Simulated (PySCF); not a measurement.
Cr(Bz)(CO)3 (C9H6CrO3), SMILES [O+]#[C-]->[Cr](<-[C-]#[O+])<-[C-]#[O+].c1ccccc1 (of its parts, which are bonded in the computed structure), neutral, multiplicity 1. Atoms are numbered in the order given.

```xyz
19

Cr     0.0000     0.0000     0.1089
C      1.2305    -0.7104    -1.6226
C      0.0000    -1.4089    -1.6045
C     -1.2305    -0.7104    -1.6226
C     -1.2201     0.7044    -1.6045
C      0.0000     1.4208    -1.6226
C      1.2201     0.7044    -1.6045
H      2.1737    -1.2550    -1.5882
H      0.0000    -2.4990    -1.5588
H     -2.1737    -1.2550    -1.5882
H     -2.1642     1.2495    -1.5588
H      0.0000     2.5099    -1.5882
H      2.1642     1.2495    -1.5588
O      2.1352     1.2328     1.8199
C      1.3030     0.7523     1.1799
O      0.0000    -2.4655     1.8199
C      0.0000    -1.5046     1.1799
O     -2.1352     1.2328     1.8199
C     -1.3030     0.7523     1.1799
```
Charge 0, spin multiplicity 1.

Coordinates come from a B3LYP-D3(BJ)/def2-SVP optimisation. The multiplicity is an assumed one; no other spin state was optimised. The isomer is the one that the SMILES or the coordinates give; other isomers of the formula were not compared.

These are ωB97X/def2-SVP (PySCF) values and carry that method's errors.

ESP charges are fitted to the potential on shells at 1.4 to 2.0 van der Waals radii. Atomic charges (e):

```tsv
atom	ESP fit	Löwdin	IAO	meta-Löwdin	Mulliken
Cr1	-0.69	-1.03	0.43	0.22	-0.72
C2	-0.21	0.02	-0.20	-0.15	0.04
C3	0.06	0.05	-0.15	-0.09	0.04
C4	-0.21	0.02	-0.20	-0.15	0.04
C5	0.06	0.05	-0.15	-0.09	0.04
C6	-0.21	0.02	-0.20	-0.15	0.04
C7	0.06	0.05	-0.15	-0.09	0.04
H8	0.17	0.05	(withheld)	0.13	0.04
H9	0.14	0.05	(withheld)	0.13	0.05
H10	0.17	0.05	(withheld)	0.13	0.04
H11	0.14	0.05	(withheld)	0.13	0.05
H12	0.17	0.05	(withheld)	0.13	0.04
H13	0.14	0.05	(withheld)	0.13	0.05
O14	-0.28	-0.03	(withheld)	-0.25	-0.08
C15	0.36	0.20	(withheld)	0.17	0.14
O16	-0.28	-0.03	(withheld)	-0.25	-0.08
C17	0.35	0.20	(withheld)	0.17	0.14
O18	-0.28	-0.03	(withheld)	-0.25	-0.08
C19	0.36	0.20	(withheld)	0.17	0.14
```

Q: Some entries are withheld; supply them. (The exact figures need the calculation; the answer reports its results.)

A: 
- H8, IAO: 0.16
- H9, IAO: 0.16
- H10, IAO: 0.16
- H11, IAO: 0.16
- H12, IAO: 0.16
- H13, IAO: 0.16
- O14, IAO: -0.28
- C15, IAO: 0.15
- O16, IAO: -0.28
- C17, IAO: 0.15
- O18, IAO: -0.28
- C19, IAO: 0.15
